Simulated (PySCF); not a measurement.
The PySCF input, for Ge(OH)3(OMe) with one O–H bond (O6–H12) stretched to 2.4 times its length:
```python
from pyscf import gto, scf, mcscf
import numpy

mol = gto.Mole()
mol.atom = '''
    C     2.452175   -0.496669   -0.076432
    O     1.391787    0.425237    0.113310
    Ge   -0.307536    0.065340    0.009459
    O    -0.962700   -0.808550    1.346357
    O    -1.086603    1.598854   -0.030179
    O    -0.590306   -0.896630   -1.392408
    H     2.350290   -1.028816   -1.022366
    H     2.492372   -1.222254    0.737613
    H     3.369906    0.092180   -0.085007
    H    -1.080828   -0.303845    2.149221
    H    -0.663791    2.266196   -0.567646
    H    -2.431024   -2.262174   -1.296759
'''
mol.basis = 'sto-3g'
mol.charge = 0
mol.spin = 0
mol.verbose = 3
mol.build()

mf = scf.RHF(mol)
mf.kernel()
mc = mcscf.CASSCF(mf, 6, 8)
mc.fix_spin_(ss=0.0)
mc.kernel()
occ = numpy.linalg.eigvalsh(mc.fcisolver.make_rdm1(mc.ci, mc.ncas, mc.nelecas))[::-1]
ss = mc.fcisolver.spin_square(mc.ci, mc.ncas, mc.nelecas)[0]
print('natural occupations', occ.round(4), ' <S^2>', round(ss, 4))
```

Task: What SCF-reference Mulliken (on the basis functions themselves) charges in atom order does CASSCF(8,6)/STO-3G (PySCF) give?

Result: C1 -0.06, O2 -0.45, Ge3 1.28, O4 -0.50, O5 -0.50, O6 -0.32, H7 0.06, H8 0.05, H9 0.07, H10 0.18, H11 0.18, H12 0.01

Task: Predict the SCF-reference HOMO-LUMO gap from CASSCF(8,6)/STO-3G.

Result: 8.27 eV

Task: What natural occupations of the active orbitals does CASSCF(8,6)/STO-3G give?

Result: 2.00, 2.00, 1.98, 1.26, 0.75, 0.02

Task: Predict the SCF-reference HOMO energy from CASSCF(8,6)/STO-3G.

Result: -6.31 eV

Task: Give the SCF-reference dipole moment at the level CASSCF(8,6)/STO-3G.

Result: 1.06 D

Task: What is the computed number of basis functions (CASSCF(8,6)/STO-3G)?

Result: 49
